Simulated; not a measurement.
Ac, 89 electrons, occupied as [Hg] 6p5.75 6d1 7s2 7p0.25 (fractional occupations, a model configuration). Method: Dirac Kohn-Sham, PBE, spin-unpolarised, spherical densities, point nucleus; open shells fill j = l - 1/2 first; computed with a radial shooting solver on a logarithmic mesh with Libxc functionals.

Radial electron density D(r) = 4 pi r^2 rho(r):

| r (bohr) | D(r) (e/bohr) |
|---|---|
| 0.001105 | 22.26 |
| 0.001533 | 33.93 |
| 0.002146 | 50.65 |
| 0.003003 | 72.39 |
| 0.004202 | 97.40 |
| 0.005833 | 120.3 |
| 0.008162 | 134.4 |
| 0.01142 | 133.0 |
| 0.01598 | 121.9 |
| 0.02237 | 122.6 |
| 0.03105 | 148.4 |
| 0.04345 | 170.8 |
| 0.0608 | 151.5 |
| 0.08508 | 139.2 |
| 0.1181 | 163.9 |
| 0.1653 | 130.9 |
| 0.2313 | 99.70 |
| 0.3236 | 115.3 |
| 0.4528 | 66.91 |
| 0.6286 | 37.38 |
| 0.8797 | 27.05 |
| 1.231 | 12.81 |
| 1.723 | 7.127 |
| 2.391 | 3.283 |
| 3.346 | 1.372 |
| 4.682 | 0.6977 |
| 6.552 | 0.1961 |
| 9.169 | 0.02366 |
| 12.73 | 0.001298 |

D(r) has 4 maxima, at r = 0.00935, 0.0441, 0.123, 0.308 bohr, and minima at 0.0189, 0.0779, 0.220 bohr, inside which lie 2.05, 10.93, 30.20 electrons.

Time and hardware: the run behind this needed 0.38 s on one thread (processor not recorded).
